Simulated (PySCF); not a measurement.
Precursor series Hf NH2-N(CH3)2. All species are isolated molecules in the gas phase. One relaxed conformer stands for each flexible species; it need not be the lowest.

Calculation: B3LYP-D3(BJ)/def2-TZVP // PBE-D3(BJ)/def2-SVP (PySCF). All candidates: neutral, multiplicity 1. B3LYP has the VWN-RPA correlation part, as in Gaussian. 

```
Property          Value
-------------  --------
LUMO           -0.18 eV
HOMO–LUMO gap   6.24 eV
HOMO           -6.42 eV
```

Question: Say which member has these values.
A) [Hf(NH2)2(N(CH3)2)2]
B) [Hf(NH2)(N(CH3)2)3]
C) [Hf(NH2)4]

Answer: C, [Hf(NH2)4]. The others give [Hf(NH2)2(N(CH3)2)2]: -0.06 eV, 5.65 eV, -5.72 eV; [Hf(NH2)(N(CH3)2)3]: -0.01 eV, 5.64 eV, -5.65 eV
